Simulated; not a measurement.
Nudged elastic band run: C₃H₇SbTe

input.yaml

```yaml
crystal:
  periodic: [false, false, false]
  atoms:
    - { symbol: C, position_ang: [-1.738978, 0.899124, 0.257199] }
    - { symbol: Sb, position_ang: [0.282544, 1.685331, 0.249633] }
    - { symbol: C, position_ang: [1.187086, -0.277016, 0.662127] }
    - { symbol: C, position_ang: [0.945672, -1.035018, -0.620166] }
    - { symbol: Te, position_ang: [1.007916, 0.516918, -2.180245] }
    - { symbol: H, position_ang: [-2.103074, 0.836755, 1.304796] }
    - { symbol: H, position_ang: [-2.397958, 1.581945, -0.315982] }
    - { symbol: H, position_ang: [-1.758938, -0.105912, -0.212316] }
    - { symbol: H, position_ang: [2.267552, -0.073266, 0.822027] }
    - { symbol: H, position_ang: [0.778943, -0.773575, 1.570762] }
    - { symbol: H, position_ang: [1.680343, -1.838732, -0.841231] }
    - { symbol: H, position_ang: [-0.074207, -1.471554, -0.662805] }
basis:
  gaussian: { orbitals: def2-SVP }
hamiltonian:
  xc: lda
neb:
  order_check: false
  images: 5
  f_tol: 0.03
  max_iterations: 60
  final_atoms:
    - { symbol: C, position_ang: [-1.74461951, 0.91085696, 0.15695777] }
    - { symbol: Sb, position_ang: [0.27001369, 1.70513481, 0.0316987] }
    - { symbol: C, position_ang: [1.19386831, -0.18285888, 0.68071886] }
    - { symbol: C, position_ang: [0.94995913, -1.0979555, -0.49415606] }
    - { symbol: Te, position_ang: [0.98753267, 0.24555577, -2.23789916] }
    - { symbol: H, position_ang: [-1.76146308, -0.14096592, -0.19512767] }
    - { symbol: H, position_ang: [-2.09401011, 0.96533893, 1.20984777] }
    - { symbol: H, position_ang: [-2.41732007, 1.5186982, -0.48073214] }
    - { symbol: H, position_ang: [2.27361296, 0.04671059, 0.80652913] }
    - { symbol: H, position_ang: [0.79527397, -0.56390825, 1.64752643] }
    - { symbol: H, position_ang: [1.69027703, -1.91709539, -0.61864179] }
    - { symbol: H, position_ang: [-0.06622398, -1.54451133, -0.47292284] }
  initial_path:
    images:
      - { positions_ang: [[-1.738978, 0.899124, 0.257199], [0.282544, 1.685331, 0.249633], [1.187086, -0.277016, 0.662127], [0.945672, -1.035018, -0.620166], [1.007916, 0.516918, -2.180245], [-2.103074, 0.836755, 1.304796], [-2.397958, 1.581945, -0.315982], [-1.758938, -0.105912, -0.212316], [2.267552, -0.073266, 0.822027], [0.778943, -0.773575, 1.570762], [1.680343, -1.838732, -0.841231], [-0.074207, -1.471554, -0.662805]] }
      - { positions_ang: [[-1.71582498, 0.92339735, 0.32718617], [0.30614821, 1.6688543, 0.29615735], [1.13288232, -0.31600898, 0.63694979], [0.99736792, -1.01207518, -0.6890847], [0.88348952, 0.56901946, -2.17903057], [-2.19260864, 1.16957959, 1.00724073], [-2.22250464, 1.17782474, -0.37659429], [-1.78684781, 0.04251684, 0.29178161], [2.21235395, -0.17276014, 0.89197291], [0.65499398, -0.84226452, 1.48384791], [1.78186764, -1.71145327, -0.91364643], [0.02558353, -1.55163018, -0.74298148]] }
      - { positions_ang: [[-1.69267196, 0.94767069, 0.39717334], [0.32975241, 1.65237759, 0.3426817], [1.07867865, -0.35500197, 0.61177259], [1.04906384, -0.98913237, -0.75800341], [0.75906305, 0.62112093, -2.17781614], [-2.28214328, 1.50240419, 0.70968546], [-2.04705129, 0.77370448, -0.43720658], [-1.81475762, 0.19094567, 0.79587921], [2.15715591, -0.27225427, 0.96191881], [0.53104495, -0.91095405, 1.39693383], [1.88339228, -1.58417455, -0.98606186], [0.12537406, -1.63170635, -0.82315796]] }
      - { positions_ang: [[-1.66951895, 0.97194404, 0.46716051], [0.35335662, 1.63590089, 0.38920605], [1.02447497, -0.39399495, 0.58659538], [1.10075976, -0.96618955, -0.82692211], [0.63463657, 0.67322239, -2.17660171], [-2.37167792, 1.83522878, 0.41213019], [-1.87159793, 0.36958422, -0.49781886], [-1.84266743, 0.33937451, 1.29997682], [2.10195786, -0.37174841, 1.03186472], [0.40709593, -0.97964357, 1.31001974], [1.98491692, -1.45689582, -1.05847729], [0.22516459, -1.71178253, -0.90333444]] }
      - { positions_ang: [[-1.69455247, 0.95158168, 0.36375959], [0.32557564, 1.65897886, 0.27003694], [1.08093942, -0.32361626, 0.61796987], [1.05049288, -1.01011154, -0.71600009], [0.7522686, 0.53066685, -2.19703419], [-2.16827297, 1.17649722, 0.2097109], [-1.94573532, 0.56816913, 0.07140335], [-2.03421831, 0.73248241, 0.70640716], [2.15917623, -0.23226207, 0.95675286], [0.53648861, -0.84106513, 1.42252197], [1.88670362, -1.61029568, -0.91186545], [0.12803507, -1.65602546, -0.75986391]] }
      - { positions_ang: [[-1.71958599, 0.93121932, 0.26035868], [0.29779467, 1.68205684, 0.15086782], [1.13740386, -0.25323757, 0.64934437], [1.00022601, -1.05403352, -0.60507808], [0.86990063, 0.38811131, -2.21746667], [-1.96486803, 0.51776565, 0.00729162], [-2.01987272, 0.76675403, 0.64062556], [-2.22576919, 1.1255903, 0.11283751], [2.21639459, -0.09277574, 0.881641], [0.66588129, -0.70248669, 1.5350242], [1.78849033, -1.76369553, -0.76525362], [0.03090554, -1.6002684, -0.61639338]] }
      - { positions_ang: [[-1.74461951, 0.91085696, 0.15695777], [0.27001369, 1.70513481, 0.0316987], [1.19386831, -0.18285888, 0.68071886], [0.94995913, -1.0979555, -0.49415606], [0.98753267, 0.24555577, -2.23789916], [-1.76146308, -0.14096592, -0.19512767], [-2.09401011, 0.96533893, 1.20984777], [-2.41732007, 1.5186982, -0.48073214], [2.27361296, 0.04671059, 0.80652913], [0.79527397, -0.56390825, 1.64752643], [1.69027703, -1.91709539, -0.61864179], [-0.06622398, -1.54451133, -0.47292284]] }
```

Command:

```bash
$ dft run input.yaml --threads 2 --pin off --max-ram 3072MiB --backend cpu --events-out ev --progress --plain --runs-dir out
```

Output, in part (warnings, iteration lines, the closing report on the highest movable image, with atoms numbered from 0):

```
NEB end point (image 0): max|allowed force component| = 3.405e-3 eV/Å (the criterion of neb.relax_end_points is 1.000e-2)
NEB end point (image 6): max|allowed force component| = 6.483e-3 eV/Å (the criterion of neb.relax_end_points is 1.000e-2)
NEB iter   1: max|band force component| = 2.224e2 eV/Å  barrier→ = 62.8264 eV  barrier← = 62.8264 eV  Δτ_max = 0.1995 Å  (221 SCF iters)
NEB iter   2: max|band force component| = 1.401e2 eV/Å  barrier→ = 38.0123 eV  barrier← = 38.0123 eV  Δτ_max = 0.2000 Å  (182 SCF iters)
NEB iter   3: max|band force component| = 5.752e1 eV/Å  barrier→ = 17.7676 eV  barrier← = 17.7676 eV  Δτ_max = 0.1986 Å  (176 SCF iters)
NEB iter   4: max|band force component| = 2.338e1 eV/Å  barrier→ = 9.1787 eV  barrier← = 9.1787 eV  Δτ_max = 0.1919 Å  (165 SCF iters)
NEB iter   5: max|band force component| = 8.122e0 eV/Å  barrier→ = 4.8182 eV  barrier← = 4.8182 eV  Δτ_max = 0.1894 Å  (161 SCF iters)
NEB iter   6: max|band force component| = 4.237e0 eV/Å  barrier→ = 2.5321 eV  barrier← = 2.5321 eV  Δτ_max = 0.1884 Å  (157 SCF iters)
NEB iter   7: max|band force component| = 3.179e0 eV/Å  barrier→ = 1.4203 eV  barrier← = 1.4203 eV  Δτ_max = 0.2000 Å  (162 SCF iters)
NEB iter   8: max|band force component| = 3.436e0 eV/Å  barrier→ = 0.5903 eV  barrier← = 0.5903 eV  Δτ_max = 0.1037 Å  (154 SCF iters)
NEB iter   9: max|band force component| = 3.203e0 eV/Å  barrier→ = 0.5335 eV  barrier← = 0.5334 eV  Δτ_max = 0.0500 Å  (160 SCF iters)
NEB iter  10: max|band force component| = 1.489e0 eV/Å  barrier→ = 0.1717 eV  barrier← = 0.1717 eV  Δτ_max = 0.1002 Å  (160 SCF iters)
NEB iter  11: max|band force component| = 3.985e-1 eV/Å  barrier→ = 0.0447 eV  barrier← = 0.0447 eV  CI = image 5  Δτ_max = 0.1985 Å  (151 SCF iters)
NEB iter  12: max|band force component| = 3.438e-1 eV/Å  barrier→ = 0.0523 eV  barrier← = 0.0523 eV  CI = image 5  Δτ_max = 0.1970 Å  (156 SCF iters)
NEB iter  13: max|band force component| = 1.309e-1 eV/Å  barrier→ = 0.0433 eV  barrier← = 0.0433 eV  CI = image 5  Δτ_max = 0.0808 Å  (156 SCF iters)
NEB iter  14: max|band force component| = 1.050e-1 eV/Å  barrier→ = 0.0400 eV  barrier← = 0.0400 eV  CI = image 5  Δτ_max = 0.0468 Å  (160 SCF iters)
NEB iter  15: max|band force component| = 2.867e-2 eV/Å  barrier→ = 0.0396 eV  barrier← = 0.0396 eV  CI = image 5  Δτ_max = 0.0000 Å  (321 SCF iters)
Total energy: -17002.60888942 eV, -624.8343519038 hartree
Atom 0 at    -1.746203     0.892984     0.173692 Å, force     0.028630     0.013557     0.002950 eV/Å
Atom 1 at     0.273917     1.707761     0.069865 Å, force    -0.007808     0.002025     0.002720 eV/Å
Atom 2 at     1.200470    -0.190764     0.679358 Å, force     0.014725     0.001382    -0.019677 eV/Å
Atom 3 at     0.941300    -1.075428    -0.515395 Å, force    -0.027612    -0.024353     0.000291 eV/Å
Atom 4 at     1.024387     0.305689    -2.227138 Å, force     0.000718     0.005972     0.002487 eV/Å
Atom 5 at    -2.085384     0.624523    -0.846614 Å, force    -0.004693    -0.002471    -0.012825 eV/Å
Atom 6 at    -1.751351    -0.009862     0.817504 Å, force     0.001335    -0.023722     0.009518 eV/Å
Atom 7 at    -2.428424     1.653762     0.602843 Å, force    -0.018308     0.017990     0.002459 eV/Å
Atom 8 at     2.283283     0.025002     0.805249 Å, force    -0.009013    -0.000492     0.006328 eV/Å
Atom 9 at     0.797749    -0.586246     1.639146 Å, force     0.003061     0.001724    -0.001464 eV/Å
Atom 10 at     1.656743    -1.914357    -0.653851 Å, force     0.012704     0.003557     0.009056 eV/Å
Atom 11 at    -0.089585    -1.488064    -0.510859 Å, force     0.006261     0.004831    -0.001844 eV/Å
Dipole moment:    -0.155808    -0.103943     0.380120 e Å
```

The forces met the threshold. The profile has 2 maxima (images 2, 5) with wells between them (image 3): this band takes more than one step, which may be the mechanism or a detour left from its start path. A vibrational analysis at the climbing image gives one clearly imaginary mode, 140i cm⁻¹: a first-order saddle point.

Final band (atoms are numbered from 1 in the order of the input):

| image | path coordinate (Å) | energy (kcal/mol) | dihedral H6–C1–Sb2–Te5 (°) |
| --- | --- | --- | --- |
| 0 | 0.00 | 0.0 | 155 |
| 1 | 1.05 | 0.6 | -170 |
| 2 | 2.10 | 0.8 | -135 |
| 3 | 3.15 | 0.1 | -99 |
| 4 | 4.20 | 0.3 | -63 |
| 5 | 5.25 | 0.9 | -28 |
| 6 | 7.02 | 0.0 | 33 |

Time of the run: 99 s on 2 threads of AMD EPYC 9R14 (Zen 4) (shared host), peak memory 0.21 GiB.
